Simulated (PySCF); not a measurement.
CH$_{3}$FMgO (SMILES C[O][Mg][F]), singlet, geometry from GFN2-xTB (such geometries of metal compounds can be far from the true shape). Base run: PySCF with CASSCF(2,4)/6-31G*.

Input for PySCF:
```python
from pyscf import gto, scf, mcscf
import numpy

mol = gto.Mole()
mol.atom = '''
    Mg   -0.317716    0.003929    0.943927
    F    -1.625117    0.941639    0.349258
    O     0.984989   -0.596184   -0.062345
    C     1.149930   -0.427436   -1.428499
    H     1.221407    0.630615   -1.711290
    H     2.095746   -0.921811   -1.685105
    H     0.341993   -0.896613   -2.004297
'''
mol.basis = '6-31g*'
mol.charge = 0
mol.spin = 0
mol.verbose = 4
mol.build()

mf = scf.RHF(mol)
mf.kernel()
mc = mcscf.CASSCF(mf, 4, 2)
mc.fix_spin_(ss=0.0)
mc.kernel()
occ = numpy.linalg.eigvalsh(mc.fcisolver.make_rdm1(mc.ci, mc.ncas, mc.nelecas))[::-1]
ss = mc.fcisolver.spin_square(mc.ci, mc.ncas, mc.nelecas)[0]
print('natural occupations', occ.round(4), ' <S^2>', round(ss, 4))
```

Each row names what was changed in the base input (with any setting that the change needs).

```csv
change,ΔE vs base (mEh),natural occupations,<S^2> of the state,core-seconds (rough)
base,0.000,1.98 0.01 0.00 0.00,0.00,10
orbitals = fixed (CASCI),[?],2.00 0.00 0.00 0.00,0.00,1
start = MP2 natural orbitals,-4.138,1.98 0.02 0.00 0.00,0.00,10
orbitals = fixed (CASCI); correction = SC-NEVPT2,-498.8,2.00 0.00 0.00 0.00,0.00,1
"active space = 4 electrons, 6 orbitals",[?],[?],0.00,10
"active space = 2 electrons, 2 orbitals",5.493,1.99 0.01,0.00,20
correction = SC-NEVPT2,[?],1.98 0.01 0.00 0.00,0.00,10
solver = newton,0.000,1.98 0.01 0.00 0.00,0.00,9
"active space = 10 electrons, 8 orbitals",-49.492,2.00 2.00 1.98 1.98 1.98 0.02 0.02 0.02,0.00,30
conv_tol = 1e-5,0.002,1.98 0.01 0.00 0.00,0.00,10
"active space = 6 electrons, 7 orbitals",-74.270,1.98 1.98 1.97 0.02 0.02 0.02 0.00,0.00,10
```

Task: Fill in the missing entries.

Result: 
- orbitals = fixed (CASCI), ΔE vs base (mEh): 19.871
- active space = 4 electrons, 6 orbitals, ΔE vs base (mEh): -39.169
- active space = 4 electrons, 6 orbitals, natural occupations: 1.98 1.98 0.02 0.02 0.00 0.00
- correction = SC-NEVPT2, ΔE vs base (mEh): -490.4

Active orbitals are taken around the Fermi level unless the row says otherwise; CASSCF can end in different local minima, and two programs can end on different orbitals. State-averaged rows give the lowest state.
